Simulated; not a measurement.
Steps of a relaxation of C2H5F3OSn, SMILES `CC[O][Sn]([F])([F])[F]` with RKS PBE0-D4/def2-TZVP.

```sh
$ dft run in.yaml --threads 4 --pin off --events-out ev --progress --plain --max-ram 11315MiB
```

```yaml
crystal:
  periodic: [false, false, false]
  atoms:
    - {symbol: C, position_ang: [0.007482, -0.773997, 1.935119]}
    - {symbol: C, position_ang: [0.370000, -0.509966, 0.485299]}
    - {symbol: O, position_ang: [-0.554294, 0.482524, -0.009445]}
    - {symbol: Sn, position_ang: [-0.355299, 1.061083, -1.893708]}
    - {symbol: F, position_ang: [-0.552360, -0.413225, -3.140228]}
    - {symbol: F, position_ang: [-1.695982, 2.388938, -2.310141]}
    - {symbol: F, position_ang: [1.391379, 1.830582, -2.244870]}
    - {symbol: H, position_ang: [-1.031746, -1.149530, 2.015456]}
    - {symbol: H, position_ang: [0.690926, -1.533545, 2.366428]}
    - {symbol: H, position_ang: [0.090681, 0.154667, 2.533561]}
    - {symbol: H, position_ang: [0.296393, -1.448573, -0.110919]}
    - {symbol: H, position_ang: [1.419723, -0.144061, 0.407448]}
basis:
  gaussian: {orbitals: def2-TZVP}
hamiltonian: {xc: pbe0, dispersion: d4}
relax: {f_tol: 0.005, max_steps: 150}
```

Positions (Å) and forces (eV/Å) along the path, 6 of 6 steps:

```xyz
12
step=1 energy=-18180.4360 eV
C     0.007   -0.774    1.935   -0.089   -0.007    0.210
C     0.370   -0.510    0.485    0.247   -0.176   -0.094
O    -0.554    0.483   -0.009    0.385    0.130   -1.159
Sn   -0.355    1.061   -1.894   -0.029    0.017    0.025
F    -0.552   -0.413   -3.140    0.124    0.941    0.785
F    -1.696    2.389   -2.310    0.880   -0.866    0.257
F     1.391    1.831   -2.245   -1.111   -0.485    0.216
H    -1.032   -1.150    2.015    0.509    0.177   -0.051
H     0.691   -1.534    2.366   -0.316    0.362   -0.226
H     0.091    0.155    2.534   -0.030   -0.450   -0.300
H     0.296   -1.449   -0.111   -0.014    0.493    0.294
H     1.420   -0.144    0.407   -0.556   -0.136    0.044
12
step=2 energy=-18180.6042 eV
C     0.005   -0.762    1.911    0.031   -0.046    0.047
C     0.371   -0.504    0.469   -0.011   -0.034    0.110
O    -0.546    0.484   -0.031    0.154   -0.074   -0.149
Sn   -0.351    1.044   -1.858   -0.054    0.053   -0.015
F    -0.544   -0.391   -3.078    0.008    0.056    0.048
F    -1.656    2.340   -2.275    0.059   -0.056    0.010
F     1.351    1.796   -2.205   -0.066   -0.030    0.014
H    -1.023   -1.134    1.988    0.145    0.051   -0.022
H     0.680   -1.514    2.339   -0.094    0.099   -0.046
H     0.088    0.158    2.501   -0.007   -0.125   -0.092
H     0.294   -1.432   -0.120   -0.002    0.147    0.084
H     1.407   -0.139    0.394   -0.164   -0.041    0.010
12
step=3 energy=-18180.6087 eV
C     0.006   -0.764    1.914   -0.019    0.026   -0.025
C     0.372   -0.508    0.475   -0.004    0.003    0.000
O    -0.535    0.479   -0.042    0.051   -0.045    0.003
Sn   -0.354    1.049   -1.864   -0.009   -0.009    0.042
F    -0.546   -0.383   -3.083   -0.009   -0.017   -0.020
F    -1.656    2.342   -2.279   -0.011    0.008    0.003
F     1.345    1.800   -2.212    0.021    0.017   -0.007
H    -1.019   -1.133    1.988   -0.003   -0.001    0.007
H     0.676   -1.512    2.344   -0.001    0.006   -0.014
H     0.088    0.154    2.499   -0.002   -0.001    0.008
H     0.296   -1.433   -0.109   -0.005    0.009    0.002
H     1.404   -0.146    0.403   -0.010    0.003    0.000
12
step=4 energy=-18180.6091 eV
C     0.003   -0.762    1.913   -0.002    0.007   -0.012
C     0.375   -0.511    0.476   -0.023    0.020    0.001
O    -0.529    0.474   -0.044    0.020   -0.018    0.000
Sn   -0.353    1.048   -1.865    0.002   -0.004    0.006
F    -0.549   -0.380   -3.087   -0.003   -0.003   -0.008
F    -1.658    2.341   -2.272   -0.007    0.004    0.005
F     1.343    1.805   -2.216    0.005    0.006   -0.005
H    -1.021   -1.130    1.986   -0.010   -0.003    0.001
H     0.673   -1.510    2.345    0.007   -0.009    0.007
H     0.086    0.156    2.497    0.000    0.008    0.006
H     0.299   -1.436   -0.106    0.001   -0.010   -0.003
H     1.407   -0.149    0.405    0.010    0.001    0.002
12
step=5 energy=-18180.6095 eV
C     0.000   -0.759    1.915    0.007   -0.003   -0.008
C     0.381   -0.517    0.478   -0.003    0.001    0.003
O    -0.517    0.467   -0.051   -0.005    0.015   -0.026
Sn   -0.349    1.047   -1.871   -0.015   -0.006    0.048
F    -0.554   -0.373   -3.101    0.001   -0.007   -0.013
F    -1.664    2.338   -2.252    0.001    0.000   -0.002
F     1.340    1.814   -2.229    0.012    0.005   -0.008
H    -1.026   -1.125    1.984   -0.004    0.001    0.001
H     0.665   -1.507    2.354    0.000   -0.002    0.005
H     0.081    0.162    2.495   -0.002    0.003    0.001
H     0.306   -1.445   -0.099    0.003   -0.005   -0.001
H     1.415   -0.158    0.412    0.006   -0.002    0.000
12
step=6 energy=-18180.6095 eV
C    -0.001   -0.759    1.915    0.001   -0.001    0.000
C     0.382   -0.518    0.479    0.000    0.002   -0.003
O    -0.515    0.466   -0.052    0.002   -0.003    0.004
Sn   -0.349    1.047   -1.870    0.002   -0.001   -0.001
F    -0.553   -0.371   -3.104    0.000    0.001    0.000
F    -1.666    2.337   -2.250    0.000    0.000    0.000
F     1.339    1.816   -2.233   -0.001    0.000   -0.001
H    -1.027   -1.123    1.983    0.000    0.001    0.001
H     0.663   -1.506    2.356   -0.001    0.001    0.001
H     0.081    0.163    2.494   -0.002   -0.001    0.000
H     0.307   -1.447   -0.098    0.001    0.001   -0.001
H     1.416   -0.161    0.413   -0.001   -0.001   -0.001
```

It took 60 s on 4 threads of an Arm Neoverse V1 on a shared host, with 0.86 GiB of host memory at the peak.
